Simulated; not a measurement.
Reactions of C₄H₈F₂O₂Si₂ (`CO[SiH](F)C#C[SiH](F)OC`).

Calculated with an electronic-structure code (gas phase, PBE0-D4/def2-TZVP geometries, no zero-point term in ΔE). CBS: MP2 limit from def2 TZ/QZ plus the TZ coupled-cluster correction, frozen cores. This one scheme is used for every species, atoms too. No spin–orbit coupling; open shells (•) take unrestricted orbitals. Spin–orbit coupling would lower the free atoms: a little for C, F, O, Si. For Ge, Se outer-core shells are correlated without core-valence functions, so the limit isn't a true one: a few kJ/mol of doubt a bond, and 10 to 20 or more in all where bonds break to atoms. Scalar relativity is left out up to krypton. Each species was taken in one conformer, which may not be the lowest.

```tsv
reaction	CCSD/CBS(def2) (kJ/mol)
`CO[Si@H](F)C#C[Si@@H](F)OC` + `[OH][GeH3]` → `CO[SiH](F)[O][GeH3]` + `C#C[SiH](F)OC`	-101
`CO[Si@H](F)C#C[Si@@H](F)OC` → 4 C• + 2 F• + 8 H• + 2 O• + 2 Si•	7477
`CO[Si@H](F)C#C[Si@@H](F)OC` + CH₃NH₂ → `CN[SiH](F)OC` + `C#C[SiH](F)OC`	-34
`CO[Si@H](F)C#C[Si@@H](F)OC` + CH₃OH → `CO[SiH](F)OC` + `C#C[SiH](F)OC`	-80
`CO[Si@H](F)C#C[Si@@H](F)OC` + `S[SiH2]Cl` → `CO[SiH](F)S[SiH2]Cl` + `C#C[SiH](F)OC`	-27
`CO[Si@H](F)C#C[Si@@H](F)OC` + H₂S → `CO[SiH](F)S` + `C#C[SiH](F)OC`	-18
`CO[Si@H](F)C#C[Si@@H](F)OC` → `C#C[SiH](F)OC` + `CO[Si]F`	179
`CO[Si@H](F)C#C[Si@@H](F)OC` + H₂ → `C#C[SiH](F)OC` + `CO[SiH2]F`	21
`CO[Si@H](F)C#C[Si@@H](F)OC` + H₂O → `CO[SiH](O)F` + `C#C[SiH](F)OC`	-77
`CO[Si@H](F)C#C[Si@@H](F)OC` + `C[SeH]` → `CO[SiH](F)[Se]C` + `C#C[SiH](F)OC`	-19
```

Problem. Give the CCSD(T)/CBS values in the same order. (Estimate.)

Solution. The program gave: -98, 7599, -32, -77, -28, -18, 179, 26, -73, -20 kJ/mol.

Largest T1 diagnostic: 0.014, for `CO[Si]F`.

Wall-clock times of runs on species here (2 to 18 atoms): PBE0-D4/def2-TZVP relaxation (19 runs), 0.15 s to 2.8 min each on 2 to 4 threads, plus one NVIDIA H100 GPU for 6 of the runs; PBE0-D4/def2-TZVP vibrational analysis (14 runs), 0.15 s to 3.2 min each on 2 to 4 threads, plus one NVIDIA H100 GPU for one of the runs. They ran on various AMD EPYC, Arm Neoverse and Intel Xeon processors (where recorded). Some hosts and some GPUs were shared, and the program was a development build.
